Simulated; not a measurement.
Ligand exchange: C2H8OSi + SnH2(SiH3)2 → CH8OSi2 + SnH2(CH3)(SiH3)

Species: C2H8OSi `CO[SiH2]C`, singlet; SnH2(SiH3)2, singlet; CH8OSi2 `CO[SiH2][SiH3]`, singlet; SnH2(CH3)(SiH3), singlet. The partners trade CH3 for SiH3: Si–CH3 and Sn–SiH3 bonds give way to Si–SiH3 and Sn–CH3.

Shapes, held fixed at every level: PBE0-D4/def2-TZVP. Flexible molecules stand in one conformer, not always the lowest. Programs: an electronic-structure code. The zero-point and thermal change to 298 K, harmonic and unscaled (PBE0-D4/def2-TZVP), is -1.3 kJ/mol.

```csv
level,kind,ΔH(298 K) (kJ/mol),less CCSD(T)/def2-TZVPP,core time (sum over the molecules)
r2SCAN-D4/def2-TZVPP,meta-GGA,+58.4,+5.3,57 s
wB97M-V/def2-TZVPP,range-separated hybrid,+60.8,+7.7,2.5 min
B2PLYP/def2-TZVPP,double hybrid,+55.9,+2.8,77 s
MP2/def2-SVP,perturbation theory,+61.3,+8.2,–
CCSD(T)/def2-SVP,coupled cluster or CI,+58.9,+5.8,52 s
CCSD/def2-SVP,coupled cluster or CI,+59.6,+6.5,–
CCSD(T)/def2-TZVPP,coupled cluster or CI,+53.1,0.0,22 min
```

The highest level, CCSD(T)/def2-TZVPP, gives ΔH(298 K) = +53.1 kJ/mol; the levels span +53.1 to +61.3. The column of differences is taken from that level and isn't an error. No measured value is set beside it here. For atoms past krypton def2 sets carry core potentials with scalar relativity. Outer-core shells of Sn are correlated in most correlated rows, in sets that cover them unevenly. Core time is wall time times threads, on shared x86 and Arm servers, and rough.

Cost: 24 timed runs behind this (inputs of 11 to 12 atoms) took 2.5 s to 2.9 min of wall time each (median 7 s), on 4 threads of Arm Neoverse V2 (where recorded). Of these: CCSD(T)/def2-SVP single point (4 runs), 2.6 to 4.1 s each; PBE0-D4/def2-TZVP vibrational analysis (4 runs), 85 s to 2.9 min each. The times give a sense of scale, and aren't a controlled comparison. Some hosts were shared, so the times are rough. The program was a development build.
